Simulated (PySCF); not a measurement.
The PySCF input:
```python
from pyscf import gto, scf, dft

mol = gto.Mole()
mol.atom = '''
    N    -0.00000000   -0.00000000   -0.64481385
    N     0.00000000    0.00000000    0.43538188
    H     0.00000000    0.00000000    1.46602381
'''
mol.basis = '6-31g*'
mol.charge = 1
mol.verbose = 4
mol.symmetry = True
mol.build()

mf = dft.RKS(mol)
mf.xc = 'blyp'
mf.kernel()
mf.analyze()
```

Question: Predict the HOMO-LUMO gap from BLYP/6-31G* (PySCF).

Answer: 8.83 eV

Question: Estimate the nuclear repulsion energy that BLYP/6-31G* returns for this input.

Answer: 29.3536 Eh

Question: What is the computed number of basis functions (BLYP/6-31G*)?

Answer: 30

Question: What total energy does BLYP/6-31G* give?

Answer: -109.7002 Eh

Question: Estimate the HOMO energy that BLYP/6-31G* returns for this input.

Answer: -20.15 eV
